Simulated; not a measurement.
Cost and result for the atomization energy of C3H8BN (13 atoms, 13 bonds).

Cartesian coordinates in Å:
```
N 2.298 -0.222 -0.157
C 0.996 -0.444 -0.053
B -0.083 0.586 -0.021
C -1.514 0.028 -0.620
C -1.408 0.092 0.827
H 2.634 0.725 -0.223
H 2.980 -0.959 -0.173
H 0.752 -1.505 0.012
H 0.194 1.755 -0.093
H -1.540 -0.941 -1.104
H -2.067 0.801 -1.140
H -1.884 0.912 1.352
H -1.357 -0.830 1.393
```

The species carries charge 0 and has multiplicity 1. The bonds changed during the relaxation, so this is another structure than the one it started from. All single points use the PBE0-D4/def2-TZVP geometry. It is one conformer, not always the lowest. Program: an electronic-structure code. All runs use 4 threads of an Arm Neoverse V1 on a shared host. Times are those of one run each, without the atoms' runs, and a repeat can differ threefold. Electronic energies, without spin–orbit coupling; frozen cores. CCSD(T)/CBS adds CCSD(T) − MP2 in def2-TZVPP to the MP2 limit, and its time is that of the two runs behind it. T1 = 0.016. B3LYP takes the VWN-RPA correlation (the form of Gaussian; ORCA's B3LYP/G).

CCSD(T)/CBS is a level of theory with its own doubt, some kJ/mol a heavy atom from the limit and from the frozen cores, so smaller differences don't rank the functionals.

| level | functions | wall time | atomization (kJ/mol) | difference from CCSD(T)/CBS | per bond |
| --- | --- | --- | --- | --- | --- |
| PBE-D4/def2-TZVPP (with forces) | 267 | 3 s | 5207.5 | 183.4 | 14.1 |
| PBE0-D4/def2-TZVPP | 267 | 3.4 s | 5109.8 | 85.7 | 6.6 |
| B3LYP-D4/def2-TZVPP (with forces) | 267 | 5 s | 5077.8 | 53.7 | 4.1 |
| B2PLYP/def2-TZVPP | 267 | 6 s | 5014.2 | -9.9 | -0.8 |
| r2SCAN-D4/def2-TZVPP (with forces) | 267 | 6 s | 5087.9 | 63.8 | 4.9 |
| ωB97X-V/def2-TZVPP | 267 | 8 s | 5052.3 | 28.2 | 2.2 |
| ωB97M-V/def2-TZVPP (with forces) | 267 | 11 s | 5070.1 | 46.0 | 3.5 |
| MP2/def2-QZVPP | 525 | 27 s | 5052.9 | 28.8 | 2.2 |
| CCSD(T)/def2-TZVPP | 267 | 3.1 min | 4905.7 | -118.4 | -9.1 |
| CCSD(T)/CBS(def2) | – | 3.5 min | 5024.1 | 0.0 | 0.0 |

The D4 term adds +34.9 kJ/mol with B3LYP and +18.3 kJ/mol with PBE0; it sums over pairs of atoms, weighted by their polarisabilities, and B3LYP, whose exchange is more repulsive, gets the larger term. In def2-TZVPP, CCSD(T) changes the Hartree–Fock value by +1236.4 kJ/mol (the triples alone add +80.6 kJ/mol) and MP2 changes it by +1313.9 kJ/mol; breaking electron pairs costs correlation energy, which Hartree–Fock lacks. From PBE to PBE0 (25 % exact exchange), in def2-TZVPP and without D4, the atomization energy moves by −94.1 kJ/mol: exact exchange takes away binding that semilocal exchange gives to molecules.
